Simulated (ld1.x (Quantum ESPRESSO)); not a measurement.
PBEsol RRKJ dataset for mercury (Hg), fully relativistic all-electron reference.

Hg (Z = 80), norm-conserving RRKJ (Kleinman–Bylander form), made with ld1.x (Quantum ESPRESSO) 7.5 (PBEsol, fully relativistic). Core [Xe] 4f14 5d10, reference 6s1.75 6p0.25. Waves: 6s (bound): rc 2.05 bohr; 6p (bound): rc 2.45 bohr; 6d channel at 0.15 Ry: rc 2.45 bohr. Local part: the d channel. Core correction: none. rho0 = 0.01.

Open shells are filled in proportion to 2j + 1 (rel_dist='average').

All-electron outer shells of the reference configuration (PBEsol, scalar-relativistic, ld1.x):

```
shell  level (eV)  outermost node (bohr)  outermost maximum (bohr)
   5p      -67.15                   0.51                      0.93
   5d      -10.48                   0.55                      1.17
   6s       -7.31                   1.08                      2.18
   6p       -1.31                   1.27                      3.22
```

Problem. Does the generator finish with these settings?

Solution. No. ld1.x (Quantum ESPRESSO) 7.5 stopped with "compute_phi: phi has nodes before r_c": the RRKJ expansion in Bessel functions gave a pseudo-wave with a node inside its radius. Before that it printed "This function has    1 nodes for 0 < r <    2.442".

Cost: the run behind this lasted 0.22 s of wall time on one thread (processor not recorded).
